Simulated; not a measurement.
Results of a calculation; reference values are marked as such.
All-electron atom: Np39+ in [Kr] 4d10 4f8. Level of theory: Dirac Kohn-Sham, LDA (Slater exchange, VWN5 correlation), spin-unpolarised, spherical densities, point nucleus; open shells are shared between the two j in proportion to 2j + 1 (a radial shooting solver on a logarithmic mesh with Libxc functionals).

Unscreened Slater integrals over Kohn-Sham orbitals (hartree). Large and small components are both included. Empty in this configuration: 5s1/2.

F0(4f7/2,4f7/2): 2.8859
F2(4f7/2,4f7/2): 1.5329
F4(4f7/2,4f7/2): 1.0014
F6(4f7/2,4f7/2): 0.73300
F0(4f7/2,4f5/2): 2.9040
F2(4f7/2,4f5/2): 1.5396
F4(4f7/2,4f5/2): 1.0051
G2(4f7/2,4f5/2): 1.5231
G4(4f7/2,4f5/2): 0.99477
G6(4f7/2,4f5/2): 0.72808
F0(4f7/2,4d5/2): 2.7569
F2(4f7/2,4d5/2): 1.3730
F4(4f7/2,4d5/2): 0.89098
G1(4f7/2,4d5/2): 1.4185
G3(4f7/2,4d5/2): 0.97411
G5(4f7/2,4d5/2): 0.71425
F0(4f7/2,4d3/2): 2.7981
F2(4f7/2,4d3/2): 1.4010
G3(4f7/2,4d3/2): 1.0036
G5(4f7/2,4d3/2): 0.73340
F0(4f7/2,5s1/2): 1.9194
G3(4f7/2,5s1/2): 0.21234
F0(4f5/2,4f5/2): 2.9226
F2(4f5/2,4f5/2): 1.5470
F4(4f5/2,4f5/2): 1.0093
F0(4f5/2,4d5/2): 2.7723
F2(4f5/2,4d5/2): 1.3728
F4(4f5/2,4d5/2): 0.88828
G1(4f5/2,4d5/2): 1.4026
G3(4f5/2,4d5/2): 0.96365
G5(4f5/2,4d5/2): 0.70666
F0(4f5/2,4d3/2): 2.8143
F2(4f5/2,4d3/2): 1.4017
G1(4f5/2,4d3/2): 1.4739
G3(4f5/2,4d3/2): 1.0050
F0(4f5/2,5s1/2): 1.9246
G3(4f5/2,5s1/2): 0.20873
F0(4d5/2,4d5/2): 2.6882
F2(4d5/2,4d5/2): 1.3690
F4(4d5/2,4d5/2): 0.92911
F0(4d5/2,4d3/2): 2.7244
F2(4d5/2,4d3/2): 1.3830
G2(4d5/2,4d3/2): 1.3719
G4(4d5/2,4d3/2): 0.93145
F0(4d5/2,5s1/2): 1.8962
G2(4d5/2,5s1/2): 0.23283
F0(4d3/2,4d3/2): 2.7627
F2(4d3/2,4d3/2): 1.4007
F0(4d3/2,5s1/2): 1.9078
G2(4d3/2,5s1/2): 0.22163
F0(5s1/2,5s1/2): 1.6037

Cost: the run behind this took 0.19 s of wall time on one thread (processor not recorded).
